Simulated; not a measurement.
Consider the formal exchange of groups at the Si–C bond: `C#CC(F)[SiH3]` + `[CH3][Ge]([F])([F])[SiH3]` → `[F][Ge]([F])([SiH3])[SiH3]` + `C#CC(C)F`.

Program: an electronic-structure code. Geometries: PBE0-D4/def2-TZVP. ΔE: electronic, gas phase. CBS: MP2 limit from def2 TZ/QZ plus the TZ coupled-cluster correction, frozen cores. Functionals use def2-TZVPP. B3LYP here is the variant with VWN-RPA as its local correlation; programs differ in this. For Ge outer-core shells are correlated without core-valence functions, which leaves a few kJ/mol of doubt a bond. Scalar relativity is left out up to krypton.

```
             level  ΔE (kJ/mol)
          B3LYP-D4         -5.9
   CCSD/def2-TZVPP         -1.9
    MP2/def2-QZVPP          4.0
SCS-MP2/def2-QZVPP          1.9
```

Q: What does CCSD(T)/CBS give? (Estimate.)

A: the program gave: -2.1 kJ/mol. The listed levels differ from it by -3.8, 0.2, 6.1, 4.0 kJ/mol.

Largest T1 diagnostic among the species: 0.013.

In def2-TZVPP, CCSD(T) changes the Hartree–Fock value by +4.0 kJ/mol (the triples alone add +0.5 kJ/mol) and MP2 changes it by +9.8 kJ/mol.

CCSD(T)/CBS has its own doubt, a few kJ/mol and more with outer-core shells, so smaller differences from it don't rank the levels.

Wall times of runs on species here (10 to 11 atoms): PBE0-D4/def2-TZVPP single point (4 runs), 2.4 to 5.5 s each; PBE0-D4/def2-TZVP vibrational analysis (3 runs), 1.9 to 3.8 min each. They ran on 2 to 4 threads of AMD EPYC 7R13 or Arm Neoverse V1. The hosts were shared with other jobs. The program was a development build.
